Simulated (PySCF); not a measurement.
**Ionisation energy of Bk⁹²⁺ by level of theory**

Bk⁹²⁺ [He] 2s2 2p1 [2p1/2^1, M_J = 1/2] → Bk⁹³⁺ [He] 2s2, as a difference of total energies. Computed with PySCF 2.14 in an uncontracted even-tempered set (16 s from 98 bohr⁻², ratio 2.4; 14 p from 130 bohr⁻², ratio 2.4; 5 d from 400 bohr⁻², ratio 2.6; 4 f from 600 bohr⁻², ratio 2.6), with the two-component X2C-1e Hamiltonian. Correlated levels: nothing frozen; the 26 highest virtual spinors dropped. "Screened" scales the spin-orbit matrix elements by Boettger's factors to mimic the two-electron term; Breit and QED terms are absent.

| method | ionisation energy (eV) |
| --- | --- |
| GHF (spin-free) | 32190.0 |
| GMP2 (spin-free) | 32190.4 |
| GHF (screened spin-orbit) | 36201.0 |
| GMP2 (screened spin-orbit) | 36197.7 |

How much does correlation contribute at GMP2 (screened spin-orbit)?

36197.7 − (36201.0) = -3.3 eV, measured against GHF (screened spin-orbit).

For this ion Breit and QED terms and the two-electron picture change, all absent here, outweigh the correlation shift from GHF to GMP2.

The spin-free rows lack the spin-orbit shift.

For comparison: 36200 ± 400 eV (theoretical estimate listed by NIST; NIST Atomic Spectra Database, ionization energies).
